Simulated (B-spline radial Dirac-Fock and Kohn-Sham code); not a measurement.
## Elastic scattering of 197 eV electrons by the free flerovium atom

These are calculated numbers from a radial B-spline solver; the model is relativistic (Dirac) partial waves in the static field of the Dirac-Fock atom with Furness-McCarthy exchange, without polarisation or absorption potentials. Below a few hundred eV the neglected polarisation potential matters, most of all at small angles.

Input of the calculation (task.json; shells as n, l, electrons):

```json
{"items": [{
  "Z": 114,
  "q": 0,
  "cfg": [[1, 0, 2], [2, 0, 2], [2, 1, 6], [3, 0, 2], [3, 1, 6], [3, 2, 10], [4, 0, 2], [4, 1, 6], [4, 2, 10], [4, 3, 14], [5, 0, 2], [5, 1, 6], [5, 2, 10], [5, 3, 14], [6, 0, 2], [6, 1, 6], [6, 2, 10], [7, 0, 2], [7, 1, 2]],
  "A": 290,
  "rrms": 6.1036,
  "do": "elastic",
  "energies": [[197.0, 0]],
  "theta": [0, 0.5, 1, 2, 4, 8, 12, 16, 24, 32, 45, 60, 75, 90, 105, 120, 135, 150, 165, 180]
}]}
```

Run with: `python xray2_run.py task.json out`

| θ (°) | dσ/dΩ (Å²/sr) | Sherman function |
| --- | --- | --- |
| 0 | 48.2 | 0.000 |
| 0.5 | 48.1 | 0.001 |
| 1 | 47.7 | 0.001 |
| 2 | 46.2 | 0.002 |
| 4 | 40.9 | 0.005 |
| 8 | 26.3 | 0.011 |
| 12 | 14.2 | 0.023 |
| 16 | 6.93 | 0.041 |
| 24 | 1.28 | 0.095 |
| 32 | 0.249 | -0.077 |
| 45 | 0.0754 | -0.755 |
| 60 | 0.0472 | 0.389 |
| 75 | 0.0224 | -0.226 |
| 90 | 0.140 | -0.378 |
| 105 | 0.0986 | -0.293 |
| 120 | 0.0322 | 0.566 |
| 135 | 0.188 | 0.175 |
| 150 | 0.00461 | 0.256 |
| 165 | 0.527 | -0.055 |
| 180 | 1.24 | 0.000 |

The total elastic cross section is 7.14 Å², the first transport cross section 1.66 Å² and the second, weighted with (3/2) sin²θ, 1.44 Å². The mean deflection is ⟨1 − cos θ⟩ = 0.232, and 12 % of the collisions scatter beyond 90°.

On this grid of angles the cross section has minima near 75°, 120°, 150°, from interference among the few low partial waves with large phase shifts.
